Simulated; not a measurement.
The numbers below are computed, except where a source is named.
Bk, 97 electrons, occupied as [Rn] 5f9 7s2. Code: a radial shooting solver on a logarithmic mesh with Libxc functionals. Model: scalar-relativistic Kohn-Sham, r2SCAN, spin-polarised, spherical densities, finite nucleus; open shells are filled with parallel spins first (spin-orbit coupling, left out, can overturn this in heavy ions); meta-GGA in the generalised Kohn-Sham scheme; Fermi nuclear charge, rms radius 5.82 fm (estimated from 0.836 A^(1/3) + 0.57 fm); hard spherical wall at 6 bohr.

Radial electron density D(r) = 4 pi r^2 rho(r):

| r (bohr) | D(r) (e/bohr) | spin D(r) |
|---|---|---|
| 0.0006014 | 15.31 | -0.00000271 |
| 0.0008086 | 22.46 | -0.00000397 |
| 0.001087 | 32.41 | -0.00000577 |
| 0.001462 | 45.83 | -0.00000831 |
| 0.001965 | 63.09 | -0.0000119 |
| 0.002642 | 83.85 | -0.0000173 |
| 0.003552 | 106.4 | -0.0000261 |
| 0.004814 | 127.5 | -0.0000433 |
| 0.006472 | 140.6 | -0.0000785 |
| 0.008702 | 141.6 | -0.000155 |
| 0.0117 | 132.1 | -0.000316 |
| 0.01573 | 124.3 | -0.000635 |
| 0.02115 | 136.3 | -0.00122 |
| 0.02843 | 170.2 | -0.00223 |
| 0.03853 | 193.8 | -0.00360 |
| 0.05181 | 175.0 | -0.00148 |
| 0.06965 | 153.3 | 0.0273 |
| 0.09365 | 177.9 | 0.161 |
| 0.1259 | 180.0 | 0.525 |
| 0.1693 | 127.2 | 1.07 |
| 0.2276 | 128.9 | 1.26 |
| 0.3084 | 128.9 | 0.506 |
| 0.4147 | 68.94 | -0.00105 |
| 0.5575 | 47.19 | 1.68 |
| 0.7496 | 40.31 | 4.39 |
| 1.008 | 23.89 | 4.81 |
| 1.355 | 14.10 | 3.04 |
| 1.822 | 7.116 | 1.18 |
| 2.469 | 2.690 | 0.289 |
| 3.319 | 1.266 | 0.0382 |
| 4.463 | 0.4746 | -0.0110 |

D(r) has 4 maxima, at r = 0.00766, 0.0392, 0.111, 0.269 bohr, and minima at 0.0159, 0.0691, 0.192 bohr, inside which lie 1.82, 10.76, 30.15 electrons.

Cost: the run behind this took 0.31 s (wall time) on one thread (processor not recorded).
